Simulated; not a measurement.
All-electron atom: Kr in [Ar] 3d10 4s1.75 4p6 5s0.25 (fractional occupations, a model configuration).

Method: scalar-relativistic Kohn-Sham, BP86, spin-polarised, spherical densities, finite nucleus; open shells are filled with parallel spins first; Fermi nuclear charge, rms radius 4.1884 fm; computed with a radial shooting solver on a logarithmic mesh with Libxc functionals.

Energy parts (hartree):
total: -2790.73683
kinetic: 2854.50258
electron-nucleus: -6727.85704
Hartree: 1179.72065
exchange-correlation: -97.10301

Orbitals (lengths in bohr, moments of r in powers of bohr):
| orbital | occ. | eigenvalue (hartree) | <r> |
|---|---|---|---|
| 1s up | 1 | -520.5243 | 0.04148 |
| 1s down | 1 | -520.5232 | 0.04148 |
| 2s up | 1 | -68.61525 | 0.1835 |
| 2s down | 1 | -68.61447 | 0.1835 |
| 2p up | 3 | -60.67693 | 0.1601 |
| 2p down | 3 | -60.67610 | 0.1601 |
| 3s up | 1 | -9.78118 | 0.5303 |
| 3s down | 1 | -9.77969 | 0.5303 |
| 3p up | 3 | -7.25428 | 0.5406 |
| 3p down | 3 | -7.25265 | 0.5405 |
| 3d up | 5 | -3.07343 | 0.5558 |
| 3d down | 5 | -3.07141 | 0.5556 |
| 4s up | 1 | -0.91730 | 1.559 |
| 4s down | 0.75 | -0.90810 | 1.561 |
| 4p up | 3 | -0.40170 | 1.907 |
| 4p down | 3 | -0.39393 | 1.912 |
| 5s up | 0.25 | -0.04505 | 6.593 |

The highest occupied level is 5s up at -1.226 eV. Spin moment in Bohr magnetons: 0.5. The electron density at the nucleus is 5.016e+04 e/bohr^3 (large components only). Summed over all electrons, <r^2> = 50.04 bohr^2, which gives a Langevin (diamagnetic) susceptibility term of -39.6 x 10^-6 cm^3/mol. The spin density at the nucleus is 11.80 e/bohr^3 (1s 0.06, 2s 0.03, 3s -0.01, 4s 11.26, 5s 0.46). The density falls to 0.001 e/bohr^3 at r = 4.05 bohr.

Run time: the run behind this took 0.28 s (wall time) on one thread (processor not recorded).
